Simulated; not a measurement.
Q: Pa XXXVII, configuration [Kr] 4d10 4f9 (the NIST ground configuration). Method: scalar-relativistic Kohn-Sham, PBE, spin-polarised, spherical densities, finite nucleus; open shells are filled with parallel spins first (spin-orbit coupling, left out, can overturn this in heavy ions); Fermi nuclear charge, rms radius 5.6995 fm; computed with a radial shooting solver on a logarithmic mesh with Libxc functionals. Some entries of the table are withheld. Estimate them.

| orbital | occ. | eigenvalue (hartree) | <1/r> (bohr^-1) | r(max) (bohr) |
|---|---|---|---|---|
| 1s down | 1 | -4196.027 | 120.2 | 0.008290 |
| 1s up | 1 | -4196.026 | 120.2 | 0.008290 |
| 2s up | 1 | -819.5681 | 28.34 | 0.04912 |
| 2s down | 1 | -819.5585 | 28.34 | 0.04912 |
| 2p up | 3 | -691.7058 | 23.82 | 0.04183 |
| 2p down | 3 | -691.6973 | 23.82 | 0.04183 |
| 3s up | 1 | -240.6197 | 10.48 | 0.1388 |
| 3s down | 1 | -240.3653 | 10.49 | 0.1387 |
| 3p up | 3 | -204.9402 | 9.211 | 0.1412 |
| 3p down | 3 | -204.6718 | 9.221 | 0.1411 |
| 3d up | 5 | -173.5129 | 8.557 | 0.1153 |
| 3d down | 5 | -173.3059 | 8.565 | 0.1152 |
| 4s up | 1 | -92.62839 | 4.709 | 0.3053 |
| 4s down | 1 | -92.26100 | 4.701 | 0.3054 |
| 4p up | 3 | -80.50060 | 4.199 | 0.3238 |
| 4p down | 3 | -80.15911 | 4.191 | 0.3239 |
| 4d up | 5 | -68.34029 | (1) | 0.3235 |
| 4d down | 5 | -68.00147 | (2) | 0.3238 |
| 4f up | 7 | -55.90565 | 3.568 | 0.2745 |
| 4f down | 2 | -55.51296 | 3.561 | 0.2751 |
| 5s up | 0 | -47.44838 | 2.461 | 0.5877 |
| 5s down | 0 | -47.28320 | 2.454 | 0.5890 |
| 5p up | 0 | -42.63653 | (3) | 0.6305 |
| 5p down | 0 | -42.49159 | (4) | 0.6319 |

A: 
(1) 4d up <1/r> (bohr^-1): 3.851
(2) 4d down <1/r> (bohr^-1): 3.842
(3) 5p up <1/r> (bohr^-1): 2.243
(4) 5p down <1/r> (bohr^-1): 2.237

Timing: the calculation behind this took 0.23 s of wall time on one thread (processor not recorded).
